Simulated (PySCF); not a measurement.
PySCF was given this input:
```python
from pyscf import gto, scf, dft

mol = gto.Mole()
mol.atom = '''
    C     0.05294100   -0.72357840   -0.77568242
    S    -0.04899591   -0.07457410    0.80861060
    C    -0.03531601    0.72953333   -0.83481913
    H     0.83595114   -1.37166937   -1.11628781
    H     0.82720979    1.35163118   -1.06004096
    H    -0.98497645    1.17749431   -1.09843144
'''
mol.basis = 'cc-pvtz'
mol.spin = 1
mol.verbose = 4
mol.build()

mf = dft.UKS(mol)
mf.xc = 'pbe'
mf.kernel()
mf.analyze()
```

Problem. What does this run give for the <S^2>, nuclear repulsion energy, HOMO energy?

Solution. 
- <S^2> = 0.754
- nuclear repulsion energy = 94.4035 Eh
- HOMO energy = -4.57 eV

These values belong to the state on which the SCF converged, which isn't shown to be the lowest.
